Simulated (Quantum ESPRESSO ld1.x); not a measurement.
Species: Cm. Configuration: [Rn] 5f(up 5, down 2) 6d(up 0.5, down 0.5) 7s2 (fractional occupations, a model configuration). Method: scalar-relativistic Kohn-Sham, LDA (Slater exchange, Perdew-Wang correlation), spin-polarised, spherical densities, point nucleus; computed with ld1.x of Quantum ESPRESSO 7.5.

Normalised radial functions P(r) = r R(r), r in bohr:

r         6d down
0.001163   0.0000
0.001602   0.0000
0.002206   0.0001
0.003039   0.0001
0.004185   0.0003
0.005763   0.0007
0.007936   0.0017
0.01093    0.0037
0.01505    0.0081
0.02073    0.0168
0.02854    0.0328
0.03931    0.0583
0.05413    0.0908
0.07455    0.1145
0.1027     0.0976
0.1414     0.0124
0.1947    -0.1109
0.2681    -0.1573
0.3692    -0.0296
0.5085     0.1829
0.7002     0.2354
0.9643     0.0157
1.328     -0.3166
1.829     -0.5414
2.518     -0.5797
3.468     -0.4816
4.776     -0.3249
6.577     -0.1708
9.058     -0.0645
12.47     -0.0160

6d down: eigenvalue -2.004 eV, 3 radial nodes at r = 0.146, 0.386, 0.980 bohr, <r> = 3.25 bohr, 90 % of the charge inside 5.29 bohr.

Time and hardware: the run behind this took 2.6 s of wall time on one thread (processor not recorded).
